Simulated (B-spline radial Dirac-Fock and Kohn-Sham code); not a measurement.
Method: ΔSCF Dirac-Fock with Breit, self-energy and vacuum polarisation, finite nucleus, configuration average. Computed with a radial B-spline solver. Free neutral atoms.

Question: Order these X-ray lines by photon energy, lowest first.
A. Lr Mζ1
B. Nb Lη
C. W Mα1
D. U Mα2
E. Zr Lβ6
F. Se Lβ1

Answer: F (1421.4 eV), C (1777.9 eV), B (1994.4 eV), E (2167.5 eV), D (3162.9 eV), A (3353.4 eV).
